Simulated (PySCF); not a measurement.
# 4,4-dimethylpent-2-ynenitrile (CC(C)(C)C#CC#N, C7H9N)

Geometry (Å), atoms numbered from 1 in this order:
```xyz
17

C    -1.538    0.060    1.401
C    -0.797   -0.047    0.059
C    -1.508    0.802   -1.007
C    -0.728   -1.514   -0.392
C     0.566    0.458    0.231
C     1.699    0.879    0.374
C     2.978    1.354    0.536
N     4.061    1.757    0.672
H    -2.566   -0.317    1.286
H    -1.588    1.104    1.744
H    -1.037   -0.534    2.179
H    -2.536    0.434   -1.146
H    -0.986    0.744   -1.973
H    -1.557    1.858   -0.705
H    -1.748   -1.906   -0.527
H    -0.215   -2.136    0.356
H    -0.191   -1.611   -1.347
```

Method used: PySCF 2.14.0, quadratic response CAM-B3LYP/aug-cc-pVDZ first hyperpolarisability, Taylor convention, gas phase. Geometry: PBE0-D3(BJ)/def2-SVP.

Give β for the processes computed.

In au, Taylor convention; the vector part is βᵢ = ⅓ Σⱼ (βᵢⱼⱼ + βⱼᵢⱼ + βⱼⱼᵢ); β∥ is 3/5 of the vector part along the dipole, the dipole points from − to +:
| process | λ (nm) | β vector norm | β∥ | β HRS | depolarisation ratio |
| --- | --- | --- | --- | --- | --- |
| static β(0;0,0) | ∞ | 151.0 | 90.6 | 74.9 | 3.21 |
| second harmonic β(−2ω;ω,ω) | 1907 | 158.6 | 95.2 | 78.5 | 3.23 |
| Pockels β(−ω;ω,0) | 1907 | 153.5 | 92.1 | – | – |
| second harmonic β(−2ω;ω,ω) | 1064 | 177.3 | 106.4 | 87.5 | 3.28 |
| Pockels β(−ω;ω,0) | 1064 | 159.2 | 95.5 | – | – |

Which lowest excitations, dipole and polarisabilities go with it?

S1 5.11 eV (f = 0.000); S2 5.33 eV (f = 0.001); S3 5.33 eV (f = 0.001); dipole 5.61 D; isotropic α 94.4 au static, 94.7 au at 1907 nm, 95.4 au at 1064 nm, 95.6 au at 953.5 nm, 98.5 au at 532 nm.

Time and hardware: the PySCF run behind this (17 atoms in its input) took 94 s of wall time on one thread of Intel Xeon at 2.7 GHz, with a peak memory of 1.1 GiB. The host was shared, so the time is rough.
